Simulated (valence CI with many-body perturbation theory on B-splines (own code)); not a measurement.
# Questions on Fm⁵⁰⁺

Level of theory: relativistic CI+MBPT: four valence electrons over a frozen Dirac-Fock core [Kr] 4d10, radial functions for each j: 8 s, 8 p, 9 d, 9 f, 6 g, 3 h, 2 i, with the one-electron correlation potential Σ1 (screened to all orders), the two-electron term Σ2, the three-electron term Σ3, Breit, model QED; selected single and double excitations, second order for the rest, scaled by the run's own slope (own B-spline code, finite nucleus).

No measured spectrum was set against this ion. As an estimate, large intervals hold to a few tenths of a per cent, small ones and those within an open d or f shell to about a per cent. Core correlation moves these levels by up to 12000 cm⁻¹, and in measured spectra 5 to 20 % of such shifts remained as error; rates that hang on mixing are uncertain with them. Only levels of the ground parity were solved; by the run's estimate the other parity begins above the list, which can be wrong where configurations are misplaced.

Levels are named by their leading jj configuration (3d3/2^4 stands for four electrons in 3d with j = 3/2), which in mixed levels can hold well under half, so a name can repeat and another be missing.

Rates and lifetimes use the calculated energies. Strong lines usually hold to 10 to 20 %, long lifetimes can be off by a factor of two.

Task: What is the ground level?

Result: (4f5/2^4) J=4, composition 40 % 4f4 5I + 39 % 4f4 3H + 9 % 4f4 1G, g = 0.772.

Task: What is the ionisation energy?

Result: 2729.3 eV; NIST lists 2680 ± 140 eV (theoretical).

Task: Name the longest-lived excited levels whose lifetime is computed, and their main decay.

Result: (4f5/2^4) J=2 at 50432 cm⁻¹ lives 27.1 s, mostly by E2 to (4f5/2^4) J=4; (4f5/2^3 4f7/2) J=8 at 212910 cm⁻¹ lives 690 ms, mostly by M1 to (4f5/2^3 4f7/2) J=7; (4f5/2^4) J=0 at 157810 cm⁻¹ lives 137 ms, mostly by E2 to (4f5/2^4) J=2.

Task: How well does LS coupling describe the low levels?

Result: Among the lowest 20 levels the leading LS term, summed over configurations, holds 40 % on average. For single configurations the figures are 40 % in LS and 94 % in jj coupling. Terms mix most in the J = 4 level at 321520 cm⁻¹, where the leading one holds 23 %.

Time and hardware: the run behind this needed 4.4 min on one thread of Intel Xeon at 2.3 GHz. The host was shared with other jobs.
